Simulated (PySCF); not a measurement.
# Ionisation of benzotrifluoride

System: benzotrifluoride, `FC(F)(F)c1ccccc1` (C7H5F3). Numbering: `[F:1][C:2]([F:3])([F:4])[c:5]1[cH:6][cH:7][cH:8][cH:9][cH:10]1` These are map numbers, not IUPAC locants.

Computed at ωB97X-D3(BJ)/ma-def2-SVP // PBE0-D3(BJ)/def2-SVP with PySCF (density fitting, grid level 2). Zero-point and thermal terms (298.15 K, 1 bar) come from unscaled PBE0-D3(BJ)/def2-SVP harmonic frequencies, with soft modes damped to free rotors in the entropy.

Frontier levels of the parent: HOMO -10.15 eV, LUMO 0.90 eV.

Oxidation to the radical cation:
| Quantity | Value |
| --- | --- |
| Vertical ionisation energy (electronic) | 9.96 eV |
| Adiabatic ionisation energy (with zero-point energy) | 9.68 eV |
| Adiabatic, electronic part | 9.76 eV |
| Vertical gap at the product's structure | 9.55 eV |
| Inner reorganisation energy (four-point) | 406 meV |
| Relaxation of product / of parent | 201 / 205 meV |
| ⟨S²⟩ of the product | 0.772 |
| Largest spin populations | C9 0.47, C6 0.45 |
| Largest changes of atomic charge | C9 0.20, C6 0.19 |
| Distances that move most (Å) | C5–C6 1.396 → 1.436; C8–C9 1.394 → 1.431; C9–C10 1.393 → 1.425; C6–C7 1.392 → 1.421 |

Measured values (NIST Chemistry WebBook, evaluated or the median of agreeing entries): vertical ionisation energy 9.86 eV (computed 9.96, difference 0.10); adiabatic ionisation energy 9.69 eV (computed 9.68, difference 0.00).

Note: ma-def2-SVP is a small basis, whose errors can reach tens of kJ/mol.

Structures, frequencies and single points took 42 min of wall time on 1 thread of Arm Neoverse V2 (shared host), launched as `OMP_NUM_THREADS=1 python redox_run.py task.json out`.

Differences come from unrounded values, so a last digit can differ from that of the printed terms.
